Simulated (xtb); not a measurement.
C₅H₅Tl, triplet, at the geometry of the source list (GFN-xTB shapes and energies of metal compounds can be far from the true ones) (a higher spin typed on purpose: for a closed-shell molecule this is an excited state). Base run: GFN2-xTB (xtb 6.7.1).

Geometry (Å):
```xyz
11

Tl     1.5374     0.1547    -1.5826
C      0.3820    -1.0452     0.4754
C     -0.6326    -0.9045    -0.4957
C     -0.9145     0.4721    -0.6362
C     -0.0747     1.1817     0.2490
C      0.7263     0.2436     0.9366
H      0.7105    -1.9741     0.9083
H     -1.2055    -1.7082    -0.9263
H     -1.7378     0.8899    -1.1894
H     -0.1521     2.2296     0.4819
H      1.3611     0.4603     1.7790
```
Charge 0, spin multiplicity 3.
All else is at xtb's defaults.
Base energy -14.63099 Eh.

The base run was repeated with changes; each row names its change, and settings that it needs were set with it.

```csv
change,ΔE vs base (mEh),dipole (D),G_solv (kcal/mol),SCF cycles
base,0.000,3.98,-,16
etemp = 10000,-102.8,2.31,-,10
acc = 30,0.000,3.98,-,14
alpb = ch2cl2,-11.146,4.41,-7.25,16
alpb = acetonitrile,-10.097,4.36,-6.53,16
acc = 1000,0.136,3.98,-,11
acc = 0.1,0.000,3.98,-,17
```

ALPB and GBSA are two models with their own fitted parameters for each solvent, which aren't always the measured dielectric constant.
